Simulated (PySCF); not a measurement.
Al(Cl)3(NH3) cation (AlCl3H3N), SMILES N.[Cl][Al]([Cl])[Cl] (of its parts, which are bonded in the computed structure), charge +1, multiplicity 2.

Coordinates come from a r2SCAN-D4/def2-SVP optimisation. The multiplicity is an assumed one; no other spin state was optimised. The isomer is the one that the SMILES or the coordinates give; other isomers of the formula were not compared.

Level of theory: TDA-PBE/def2-SVPD (PySCF).

Vertical excitations; the highest root listed may be one member of a degenerate set. Gas-phase values at a fixed geometry.

Computed lowest excited states:
| state | energy (eV) | λ (nm) | f | main pairs |
|---|---|---|---|---|
| root 1 | 0.37 | 3393 | 0.000 | β HOMO→LUMO, β HOMO−1→LUMO (degenerate set) |
| root 2 | 0.37 | 3393 | 0.000 | β HOMO−1→LUMO, β HOMO→LUMO (degenerate set) |
| root 3 | 0.68 | 1824 | 0.000 | β HOMO−4→LUMO 100 % |
| root 4 | 1.63 | 761 | 0.025 | β HOMO−3→LUMO, β HOMO−6→LUMO, β HOMO−5→LUMO, β HOMO−2→LUMO (degenerate set) |
| root 5 | 1.63 | 761 | 0.025 | β HOMO−2→LUMO, β HOMO−5→LUMO, β HOMO−6→LUMO, β HOMO−3→LUMO (degenerate set) |
| root 6 | 2.51 | 493 | 0.162 | β HOMO−6→LUMO, β HOMO−3→LUMO, β HOMO−5→LUMO, β HOMO−2→LUMO (degenerate set) |
| root 7 | 2.51 | 493 | 0.162 | β HOMO−5→LUMO, β HOMO−2→LUMO, β HOMO−6→LUMO, β HOMO−3→LUMO (degenerate set) |
| root 8 | 2.71 | 458 | 0.000 | β HOMO−7→LUMO 100 % |
| root 9 | 4.54 | 273 | 0.000 | β HOMO−8→LUMO 100 % |
| root 10 | 6.22 | 199 | 0.000 | β HOMO−9→LUMO 100 % |
Unrestricted roots are not spin-pure.
